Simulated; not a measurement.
Values are calculated unless marked as measured or tabulated.
Species: Pa LXXXVIII. Configuration: [He] 2s2. Code: a radial shooting solver on a logarithmic mesh with Libxc functionals. Model: scalar-relativistic Kohn-Sham, LDA (Slater exchange, VWN5 correlation), spin-polarised, spherical densities, finite nucleus; Fermi nuclear charge, rms radius 5.6995 fm.

Unscreened Slater integrals over Kohn-Sham orbitals (hartree). They are taken over the spin-up orbitals. Empty in this configuration: 2p.

| integral | value |
|---|---|
| F0(2s,2s) | 16.105 |
| F0(2s,1s) | 23.027 |
| G0(2s,1s) | 2.5414 |
| F0(2s,2p) | 16.680 |
| G1(2s,2p) | 9.6254 |
| F0(1s,1s) | 69.345 |
| F0(1s,2p) | 24.082 |
| G1(1s,2p) | 4.7167 |
| F0(2p,2p) | 17.654 |
| F2(2p,2p) | 8.3367 |

Time and hardware: the run behind this needed 0.05 s of wall time on one thread (processor not recorded).
